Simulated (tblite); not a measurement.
Computed values, GFN2-xTB/tblite, gas phase, harmonic and unscaled. Against measured fundamentals such values can be off by several per cent, at times by over 20. Modes of hydrogen on silicon can be 10 to 20 % off. One conformer each. Thermal functions are those of the rigid rotor and harmonic oscillator, without mixing of conformers.

Problem. Order these by their ideal-gas entropy at 298.15 K and 1 bar, highest first (cal/(mol K)).
A. `N#Cc1cccc(F)p1`
B. `N#CC[C@@H](C=O)CF`
C. `O=CO[Si@@H](O)n1cccc1`
D. `N#Cc1cc(C2CC2)nnn1`
E. `Cc1pcnn1C`
F. `COC[C@@]1(C#N)CO1`
G. `C#CC(=O)O`

Solution. C (105.0), D (97.5), B (93.3), F (91.5), A (88.0), E (83.5), G (71.3).

```
               SMILES  atoms  mass (u)  symmetry number  modes under 300 cm⁻¹  ZPE (kcal/mol)  S translation (cal/(mol K))  S rotation  S vibration      S    Cp
O=CO[Si@@H](O)n1cccc1     17    157.02                1                     8            73.2                         41.1        29.9         34.0  105.0  40.0
   N#Cc1cc(C2CC2)nnn1     17    146.06                1                     7            75.9                         40.9        30.0         26.6   97.5  36.4
    N#CC[C@@H](C=O)CF     14    115.04                1                     6            63.6                         40.2        28.9         24.2   93.3  30.7
    COC[C@@]1(C#N)CO1     15    113.05                1                     6            71.5                         40.1        28.2         23.1   91.5  31.2
       N#Cc1cccc(F)p1     12    139.00                1                     4            45.4                         40.7        29.3         18.0   88.0  30.5
            Cc1pcnn1C     14    114.03                1                     5            68.1                         40.1        27.7         15.8   83.5  28.1
            C#CC(=O)O      7     70.01                1                     2            25.9                         38.7        25.1          7.5   71.3  18.7
```

Entropies and Cp are for 298.15 K and 1 bar.

Cost: 3 of the runs behind this (GFN2-xTB harmonic vibrations; inputs of 14 to 17 atoms) took 0.31 to 1.2 s of wall time each, on one thread of Arm Neoverse N1 or Arm Neoverse V2. The hosts were shared with other jobs, which can slow a run.
